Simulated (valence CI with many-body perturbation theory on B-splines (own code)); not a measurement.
## Ds LXII: key properties

Computed by relativistic CI+MBPT: three valence electrons over a frozen Dirac-Fock core [Kr] 4d10, radial functions for each j: 7 s, 7 p, 7 d, 7 f, 4 g, 2 h, with the one-electron correlation potential Σ1, the two-electron term Σ2, the three-electron term Σ3, Breit, model QED; selected CI, second order for the rest, scaled by the run's own slope (own B-spline code, finite nucleus).

No measured spectrum was set against this ion. As an estimate, large intervals hold to a few tenths of a per cent, small ones and those within an open d or f shell to about a per cent. The list stops below the first excitations out of the core. Only levels of the ground parity were solved; by the run's estimate the other parity begins above the list, which can be wrong where configurations are misplaced. The start configuration was taken from a lighter ion of the sequence.

Levels are named by their leading jj configuration (3d3/2^4 stands for four electrons in 3d with j = 3/2), which in mixed levels can hold well under half, so a name can repeat and another be missing.

Rates and lifetimes use the calculated energies. Strong lines usually hold to 10 to 20 %, long lifetimes can be off by a factor of two.

**Question.** What is the ground level?

**Answer.** (4f5/2^3) J=9/2, composition 55 % 4f³ ⁴I° + 36 % 4f³ ²H° + 7 % 4f³ ²G°, g = 0.820.

**Question.** What is the ionisation energy?

**Answer.** 3916.2 eV.

**Question.** How well does LS coupling describe the low levels?

**Answer.** Among the lowest 20 levels the leading LS term, summed over configurations, holds 51 % on average. For single configurations the figures are 51 % in LS and 98 % in jj coupling. Terms mix most in the J = 3/2 level at 383270 cm⁻¹, where the leading one holds 34 %.

**Question.** Name the longest-lived excited levels whose lifetime is computed, and their main decay.

**Answer.** (4f5/2^3) J=5/2 at 132680 cm⁻¹ lives 24.1 ms, mostly by M1 to (4f5/2^3) J=3/2. The lifetime of (4f5/2^3) J=3/2 is too uncertain to give, and may be longer.

Time and hardware: the calculation behind this took 54 s of wall time on one thread of Intel Xeon at 2.3 GHz. The host was shared with other jobs, which can slow a run.
